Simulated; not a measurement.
Harmonic frequencies (cm⁻¹) at PBE0-D4/def2-TZVP from the program: 44, 81, 227, 279, 318, 348, 429, 582, 639, 709, 730, 731, 733, 790, 918, 1950, 1966, 2154, 2202, 2205, 3466.

**Question.** Which molecule is it?
A. `C#C[SiH2][GaH2]`
B. `OB[SiH2][AlH2]`
C. `C1OCO1`
D. `B[CH2][GaH2]`

**Answer.** A.

Wall times of runs on species here: PBE0-D4/def2-TZVP vibrational analysis (4 runs), 46 s to 3.6 min each. They ran on 2 threads of various AMD EPYC and Arm Neoverse processors. Shared hosts; development build.
